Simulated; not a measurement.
Reaction (isomerisation): `CC([SiH3])C=N` → `C=CCN[SiH3]`

Program: an electronic-structure code. Geometries: PBE0-D4/def2-TZVP. ΔE: electronic, gas phase. CCSD(T)/CBS adds triple-zeta CCSD(T) − MP2 to the extrapolated MP2 energy (def2 sets, frozen cores). Functionals use def2-TZVPP. One conformer a species, not always the lowest.

`CC([SiH3])C=N`:

Z-matrix (Å, degrees):
```
C
C 1 1.529
H 1 1.093 2 111.2
H 1 1.094 2 111.1 3 -119.8
H 1 1.092 2 111.4 3 120.4
Si 2 1.897 1 110.8 3 -177.6
C 2 1.495 1 112.2 3 61.1
H 2 1.097 1 110.3 3 -60.2
H 6 1.487 2 109.5 1 -65.0
H 6 1.485 2 110.2 1 174.6
H 6 1.488 2 109.1 1 54.2
N 7 1.265 2 128.7 1 -139.8
H 7 1.097 2 114.7 1 41.6
H 12 1.023 7 110.8 2 1.4
```

`C=CCN[SiH3]`:

```xyz
14

C    -1.561    2.069   -0.054
C    -0.568    1.233   -0.325
C    -0.696   -0.258   -0.314
N     0.208   -0.901    0.621
Si    1.736   -1.548    0.182
H    -2.556    1.702    0.182
H    -1.422    3.144   -0.061
H     0.424    1.622   -0.548
H    -0.479   -0.651   -1.315
H    -1.735   -0.533   -0.095
H     0.078   -0.588    1.571
H     1.539   -2.505   -0.941
H     2.747   -0.549   -0.281
H     2.286   -2.237    1.377
```

```csv
species,r2SCAN energy (Eh)
`CC([SiH3])C=N`,-463.89579
`C=CCN[SiH3]`,-463.90238
```

(1) Work out ΔE.

Largest T1 diagnostic among the species: 0.012.

Results:

(1) ΔE = (-463.90238) − (-463.89579) = -0.00659 Eh = -4.1 kcal/mol. CCSD(T)/CBS gives -5.5 kcal/mol.

In def2-TZVPP, CCSD(T) changes the Hartree–Fock value by +4.4 kcal/mol (the triples alone add +0.8 kcal/mol) and MP2 changes it by +4.2 kcal/mol. From PBE to PBE0 (25 % exact exchange), in def2-TZVPP and without D4, ΔE moves by −1.2 kcal/mol.

Wall-clock times of runs on species here (14 atoms): PBE0-D4/def2-TZVPP single point (2 runs), 3.6 to 4.2 s each; PBE0-D4/def2-TZVP relaxation (2 runs), 36 to 67 s each; PBE0-D4/def2-TZVP vibrational analysis, 4.2 min; CCSD(T)/def2-TZVPP single point (2 runs), 4.3 to 5.4 min each. They ran on 4 threads of Arm Neoverse V1 (where recorded). Some hosts were shared, and the program was a development build.
